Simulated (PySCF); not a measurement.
C₆H₁₃OPS.
Numbering: `[CH3:1][S:2][CH2:3][P:4]1[CH2:5][CH2:6][O:7][CH2:8][CH2:9]1`

Cartesian coordinates in Å at the GFN2-xTB level; atoms count from 1:
```xyz
22
C6H13OPS angstrom
C      3.5336    0.7330    0.5201
S      2.8249   -0.9341    0.5290
C      1.5059   -0.6875   -0.7000
P      0.1870    0.4772   -0.0776
C     -0.6508   -0.6595    1.1327
C     -2.0957   -0.1938    1.3223
O     -2.8734   -0.3054    0.1543
C     -2.4499    0.5424   -0.8840
C     -1.0650    0.1810   -1.4243
H      4.3220    0.7459    1.2650
H      3.9443    0.9454   -0.4633
H      2.7584    1.4511    0.7764
H      1.0955   -1.6777   -0.9066
H      1.9572   -0.2828   -1.6089
H     -0.1255   -0.6231    2.0893
H     -0.6359   -1.6878    0.7601
H     -2.1035    0.8494    1.6786
H     -2.6013   -0.8195    2.0628
H     -2.4481    1.5894   -0.5388
H     -3.2033    0.4343   -1.6691
H     -0.8334    0.8097   -2.2864
H     -1.0533   -0.8683   -1.7324
```

Probes without a nucleus sit at each ring's centroid and 1 Å off its mean plane on both sides; NICS is minus the shielding there, NICSzz its component along the normal. Level: GIAO PBE0/pcSseg-1 (PySCF, non-relativistic, gas phase) on the GFN2-xTB geometry, one conformer.

Ring bond lengths (Å), with Mayer bond orders in brackets: P4–C5 1.860 (0.95), C5–C6 1.530 (1.03), C6–O7 1.408 (0.94), O7–C8 1.406 (0.95), C8–C9 1.530 (1.02), C9–P4 1.862 (0.94).

Question: Give the NICS values of each ring in ppm.

Answer: 
```tsv
ring	type	NICS(0)	NICS(1), two faces	NICS(1)zz, two faces	rms pucker (Å)	centre to ring atoms, mean (Å)
P4–C5–C6–O7–C8–C9	6-membered ring with O and P; formal bonds all single	-3.0	-2.2 / -2.5	4.1 / 2.0	0.28	1.52
```

Question: What do they say, and how far can they be read as aromaticity?

Answer: 
- P4–C5–C6–O7–C8–C9: mean NICS(1)zz 3.0 ppm, deshielded. C5, C6, C8, C9 have four or more neighbours; no verdict on aromaticity is drawn.

The run took 1.7 min of wall time (with the writing of density and orbital grids) on one thread, Arm Neoverse N1 (aarch64), shared host with 64 logical CPUs at a one-minute load of 58, and the process peaked at 1.1 GiB of memory. This is the whole shielding run at PBE0/pcSseg-1, SCF included.
